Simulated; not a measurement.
Born–Oppenheimer molecular dynamics of a periodic cell of 24 atoms, CO (contents 12 CO, density as packed 0.80 g/cm³ with natural masses). It goes on from the last frame of an earlier run, with new velocities.

The calculation used DFT PBE, scalar-relativistic, plane waves, PAW. Settings: accuracy low, cutoff 420 eV, k mesh 1x1x1, fermi-dirac smearing 0.05 eV, no spin polarisation.

* ensemble: NVT, Langevin thermostat
* time step: 6 fs
* steps asked: 150
* set temperature: 500 K
* friction: 0.02 /fs
* seed: 163156

First frame:

```xyz
24
Lattice="8.8621 0.0000 0.0000 0.0000 8.8621 0.0000 0.0000 0.0000 8.8621" Properties=species:S:1:pos:R:3
O 0.811 2.913 -0.932
C 0.042 3.643 -0.466
O 4.250 2.151 5.463
C 3.722 1.239 5.079
O 6.087 2.291 8.351
C 6.616 1.590 7.641
O 7.206 6.204 8.220
C 6.995 6.437 9.305
O 5.539 1.479 2.400
C 5.494 0.431 2.817
O 4.335 4.931 5.431
C 4.606 5.991 5.315
O 1.248 1.343 2.323
C 0.630 1.773 3.149
O 3.910 4.330 1.398
C 3.476 3.885 0.465
O 3.624 6.985 -0.009
C 3.899 7.907 -0.628
O 8.145 4.136 5.072
C 7.682 3.289 4.407
O 9.653 8.206 6.308
C 9.685 8.042 7.428
O 1.074 6.984 2.796
C 1.930 6.343 3.189
```

(1) What does the run give?

(2) What happens to the structure?

(3) How do temperature and energy run in time?

Results:

(1) The run was cut off at its time limit.

| Quantity | Value |
| --- | --- |
| steps done | 103 |
| time covered | 618 fs |
| mean temperature over the second half | 97248719 K |
| spread of the potential energy over the second half | 11660.8 meV per atom |
| mean potential energy of the second half above the start | 10783.9 meV per atom |

The temperature shot up to 5.6e+08 K, far beyond the bath's, so the integration failed: the time step of 6 fs is too long for the fastest motions that this run met, and the later frames carry no physical meaning.

(2) Mean squared displacements from the first frame to the last, about the centre of mass: O 361266.42 Å², C 419784.40 Å². This is one draw of velocities; another would differ in detail.

(3) 
```
time (fs)      T (K)  potential energy less start (eV)
      0.0        479                             0.000
     30.0      33502                           104.177
     60.0    7379965                            74.205
     90.0    3216622                            88.124
    120.0   28783600                           264.021
    150.0   37041903                           309.843
    180.0   15886868                           275.068
    210.0    5717064                            90.505
    240.0   13145795                            71.525
    270.0    5470547                            70.633
    300.0   19788830                           122.830
    330.0   11021255                           232.502
    360.0   12035010                            79.927
    390.0   43762246                           784.548
    420.0   41521620                            91.467
    450.0   78264166                           142.479
    480.0   96330269                           720.864
    510.0  158796675                          1184.186
    540.0  101265846                            87.195
    570.0   30683704                            88.991
    600.0  442320480                           306.813
```

Run time: 41 min on 1 thread of Arm Neoverse V1, with other jobs on the host, peak memory 0.56 GiB.
